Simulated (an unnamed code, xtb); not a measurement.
## B3BrHSi: which of two structures lies lower

We compare X, `BrB1B2B[Si]12`, a doublet, with Y, a doublet given by its coordinates. Both are isolated molecules in the gas phase, relaxed with B3LYP-D3(BJ)/def2-SVP.

X (Å):

```xyz
6

B    -2.7269    0.3367    0.1047
B    -1.9568   -0.0184   -1.2617
B    -0.4628   -0.4645   -1.4606
Br   -4.3545    0.8774    0.8759
Si   -0.8595   -0.1607    0.4627
H     0.4807   -0.7979   -2.1074
```

Y (Å):

```yaml
atoms:
  - { symbol: B, position_ang: [-2.5991, 0.4291, -0.5044] }
  - { symbol: B, position_ang: [-2.1208, -0.8140, -1.2865] }
  - { symbol: B, position_ang: [-0.9262, -0.1302, -0.4498] }
  - { symbol: Br, position_ang: [-3.4823, 1.8562, 0.3005] }
  - { symbol: Si, position_ang: [-0.6289, -1.8946, -1.6664] }
  - { symbol: H, position_ang: [-0.0218, 0.3577, 0.1617] }
```

Close contacts (Å): B1–B2 1.54, B1–B3 1.76, B1–Br4 1.86, B2–B3 1.61, B2–Si5 1.88, B3–Si5 2.16, B3–H6 1.20.

Which of the two would you expect CCSD(T)/def2-SVP electronic energies to favour?

Structure X; the calculation gives E(Y) − E(X) = +13.7 kJ/mol.

How the difference moves with the method:

```json
{"level": "GFN2-xTB", "geometry": "GFN2-xTB", "E(Y) − E(X) (kJ/mol)": "+16.1", "departure from the last row (kJ/mol)": "+2.4", "job, with rough time for the two": "optimisation"}
{"level": "HF/STO-3G", "geometry": "GFN2-xTB", "E(Y) − E(X) (kJ/mol)": "+119.9", "departure from the last row (kJ/mol)": "+106.2", "job, with rough time for the two": "single point, 5.4 s"}
{"level": "r2SCAN-D4/def2-SVP", "geometry": "GFN2-xTB", "E(Y) − E(X) (kJ/mol)": "+77.3", "departure from the last row (kJ/mol)": "+63.6", "job, with rough time for the two": "single point, 11 s"}
{"level": "B3LYP-D3(BJ)/def2-SVP", "geometry": "B3LYP-D3(BJ)/def2-SVP", "E(Y) − E(X) (kJ/mol)": "+20.3", "departure from the last row (kJ/mol)": "+6.6", "job, with rough time for the two": "optimisation, 1.9 min"}
{"level": "HF/def2-SVP", "geometry": "B3LYP-D3(BJ)/def2-SVP", "E(Y) − E(X) (kJ/mol)": "+31.1", "departure from the last row (kJ/mol)": "+17.4", "job, with rough time for the two": "part of the CCSD(T) run"}
{"level": "MP2/def2-SVP", "geometry": "B3LYP-D3(BJ)/def2-SVP", "E(Y) − E(X) (kJ/mol)": "+23.9", "departure from the last row (kJ/mol)": "+10.2", "job, with rough time for the two": "part of the CCSD(T) run"}
{"level": "CCSD(T)/def2-SVP", "geometry": "B3LYP-D3(BJ)/def2-SVP", "E(Y) − E(X) (kJ/mol)": "+13.7", "departure from the last row (kJ/mol)": "", "job, with rough time for the two": "single point, 68 s"}
```

The levels shown agree on the order. The largest departure from CCSD(T)/def2-SVP is that of HF/STO-3G, 106.2 kJ/mol. MP2 in a larger basis moves the difference by +2.8 kJ/mol, a step that isn't added because spin contamination makes open-shell MP2 unreliable in this search.

With harmonic frequencies from B3LYP-D3(BJ)/def2-SVP (ideal gas, rigid rotor, one conformer each, 200 K, 1 atm): the zero-point term adds −2.4 kJ/mol; ΔH is +12.0 and ΔG +10.4 kJ/mol.

Open shells are spin-unrestricted, with notable spin contamination under HF/STO-3G, HF/def2-SVP, MP2/def2-SVP, CCSD(T)/def2-SVP. The correlated steps freeze 17 core orbitals; the filled d shell of Br is correlated, in a basis made for valence electrons. Programs: unnamed code, xtb 6.7.1; the last row on 2 threads of Arm Neoverse V1 on a shared host.
